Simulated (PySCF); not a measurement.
# Multinuclear NMR of C$_{5}$H$_{7}$O$_{3}$PSi

Mapped SMILES: `[CH3:1][O:2][C:3](=[O:4])[c:5]1[o:6][c:7]([SiH3:8])[cH:9][p:10]1`. Each H is labelled by its parent atom.

Theoretical values (PySCF 2.14.0 with density-fitted response routines): structure optimised with GFN2-xTB, shielding tensors at PBE0/pcSseg-1 (GIAO). No solvent, rapidly exchanging positions averaged, non-relativistic Hamiltonian, one conformer.

Question: Where does ³¹P resonate?

Answer: 
```tsv
atoms	environment	σ (ppm)	δ (ppm)
P10	phosphorus bonded to 2 C, in a 5-membered ring	130.6	161.9
```

Shieldings were converted by a linear fit to measured shifts: ³¹P: δ = 270.09 − 0.828σ (rms 18.1 ppm, 64 shifts vs H3PO4, solution or neat liquid). Occasional misses reach two or three times the rms, and more in compound classes unlike the fitted ones.

On a 400 MHz spectrometer ³¹P resonates near 161.9 MHz, so 1 ppm is 161.9 Hz.

Question: What are the ²⁹Si shifts?

Answer: 
```tsv
atoms	environment	σ (ppm)	δ (ppm)
Si8	silicon bonded to C, 3 H	431.2	-74.5
```

Shieldings were converted by a linear fit to measured shifts: ²⁹Si: δ = 279.94 − 0.822σ (rms 8.9 ppm, 72 shifts, 25.8 ppm with the 6 outliers that the fit left out vs TMS, solution or neat liquid). Occasional misses reach two or three times the rms, and more in compound classes unlike the fitted ones.

On a 500 MHz spectrometer ²⁹Si resonates near 99.3 MHz, so 1 ppm is 99.3 Hz.

Question: Predict the ¹⁷O NMR data.

Answer: 
| atoms | environment | σ (ppm) | δ (ppm) |
| --- | --- | --- | --- |
| O4 | ester carbonyl oxygen | -62.8 | 323.9 |
| O6 | aromatic ring oxygen | -43.6 | 306.4 |
| O2 | ester alkoxy oxygen | 161.6 | 119.5 |

Shieldings were converted by a linear fit to measured shifts: ¹⁷O (scatter 10.7 ppm rms, 12.2 ppm with the 3 outliers that the fit left out vs liquid water, solution or neat liquid). A few per cent of atoms miss by over 2 rms, more outside the fitted compound classes.

On a 500 MHz spectrometer ¹⁷O resonates near 67.8 MHz, so 1 ppm is 67.8 Hz.

The PBE0/pcSseg-1 NMR shielding run behind this (17 atoms in its input) needed 48 s (wall time) on one thread of Arm Neoverse V1, with a peak memory of 0.97 GiB. The host was shared with other jobs.
